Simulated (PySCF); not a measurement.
Job file and geometry (Å, from GFN2-xTB) of an NMR shielding run on `[BH3-][P+]1(C)CC(C)=C(C)C1`, C7H16BP, GIAO PBE0/pcSseg-1 NMR shielding, non-relativistic, gas phase (PySCF); density fitting, a coarse starting grid and PySCF grid level 2 are the driver's defaults:

```
{"job": {"kind": "nmr", "xc": "PBE0", "basis": "pcSseg-1"}, "charge": 0, "multiplicity": 1}
B     -2.977074    -0.351068     1.332337
P     -1.430971    -0.213214     0.200589
C     -1.695519    -0.375936    -1.609726
C      0.027988    -1.316705     0.459458
C      1.232663    -0.478214     0.121475
C      2.549404    -1.170393    -0.059735
C      1.027074     0.833035     0.026518
C      2.076835     1.859497    -0.262880
C     -0.380152     1.303095     0.285525
H     -3.685711     0.542629     0.983802
H     -2.558020    -0.223719     2.440831
H     -3.432849    -1.429873     1.111337
H     -2.119568    -1.357715    -1.813784
H     -2.412139     0.380331    -1.925431
H     -0.762738    -0.254658    -2.158140
H      0.058888    -1.632801     1.507281
H     -0.039986    -2.218455    -0.154885
H      2.801956    -1.245050    -1.118492
H      3.349092    -0.627118     0.439498
H      2.506095    -2.176846     0.348853
H      2.865626     1.447541    -0.887154
H      1.641208     2.718292    -0.768788
H      2.527541     2.212488     0.665484
H     -0.713481     2.052281    -0.437510
H     -0.467095     1.746721     1.282673
```

Task: Write the output of this run.

Result: 
```
coarse grid: 20232 points
cycle   1  E = -641.8754087560  dE =  9.959e-01  |g| = 5.498e-01  |ddm| = 4.455e+00
cycle   2  E = -641.8890778784  dE = -1.367e-02  |g| = 5.202e-01  |ddm| = 1.222e+00
cycle   3  E = -641.9658834877  dE = -7.681e-02  |g| = 4.329e-02  |ddm| = 5.884e-01
cycle   4  E = -641.9662521140  dE = -3.686e-04  |g| = 2.271e-02  |ddm| = 9.446e-02
cycle   5  E = -641.9664023688  dE = -1.503e-04  |g| = 3.825e-03  |ddm| = 3.227e-02
cycle   6  E = -641.9664048092  dE = -2.440e-06  |g| = 2.142e-03  |ddm| = 5.754e-03
final grid: 187544 points
cycle   7  E = -642.0210945173  dE = -6.369e-05  |g| = 1.061e-02  |ddm| = 5.108e-02
cycle   8  E = -642.0210819135  dE =  1.260e-05  |g| = 1.285e-02  |ddm| = 2.155e-02
cycle   9  E = -642.0211225203  dE = -4.061e-05  |g| = 2.370e-03  |ddm| = 1.329e-02
cycle  10  E = -642.0211239586  dE = -1.438e-06  |g| = 2.996e-04  |ddm| = 2.464e-03
cycle  11  E = -642.0211239777  dE = -1.910e-08  |g| = 1.305e-04  |ddm| = 5.131e-04
cycle  12  E = -642.0211239828  dE = -5.088e-09  |g| = 2.129e-05  |ddm| = 1.965e-04
cycle  13  E = -642.0211239829  dE = -1.030e-10  |g| = 7.507e-06  |ddm| = 3.121e-05
converged SCF energy = -642.0211239829

GIAO shielding tensors (ppm)
atom      isotropic    diamagn.    paramagn.     s11        s22        s33       span
  0 B      149.346     189.335     -39.989    142.724    147.390    157.924     15.200
  1 P      304.499     967.830    -663.331    227.035    321.451    365.011    137.976
  2 C      173.164     254.137     -80.973    156.373    172.122    190.996     34.623
  3 C      142.784     257.053    -114.269    112.843    142.862    172.647     59.804
  4 C       50.499     265.349    -214.850    -52.094     69.306    134.285    186.379
  5 C      169.238     245.551     -76.313    156.312    163.411    187.991     31.679
  6 C       49.973     265.587    -215.615    -55.336     70.501    134.753    190.089
  7 C      168.458     245.190     -76.732    154.228    163.612    187.532     33.304
  8 C      142.756     256.861    -114.105    113.842    142.533    171.892     58.050
  9 H       30.895      29.360       1.535     27.287     29.308     36.090      8.802
 10 H       30.950      29.804       1.146     27.245     29.522     36.084      8.839
 11 H       30.907      29.314       1.592     27.289     29.299     36.132      8.843
 12 H       30.642      30.931      -0.289     26.482     27.496     37.948     11.466
 13 H       30.632      30.933      -0.301     26.413     27.525     37.957     11.544
 14 H       30.328      33.727      -3.399     24.908     30.540     35.537     10.629
 15 H       28.812      33.865      -5.053     24.305     28.144     33.988      9.682
 16 H       29.575      34.726      -5.151     25.391     29.053     34.281      8.891
 17 H       29.746      29.414       0.331     25.537     27.642     36.058     10.521
 18 H       29.658      29.446       0.212     24.742     28.661     35.572     10.830
 19 H       30.088      29.656       0.432     24.868     29.621     35.774     10.906
 20 H       29.651      30.167      -0.516     24.857     29.243     34.852      9.995
 21 H       30.131      29.830       0.302     25.212     29.463     35.720     10.508
 22 H       29.809      28.542       1.267     25.667     27.031     36.730     11.063
 23 H       29.721      34.790      -5.070     25.616     29.005     34.540      8.924
 24 H       28.759      33.951      -5.192     24.250     28.193     33.834      9.585
```

Size and cost of the density-fitted run: 240 basis functions, 40 s wall time on 1 thread of an x86-64 server CPU, shared host.
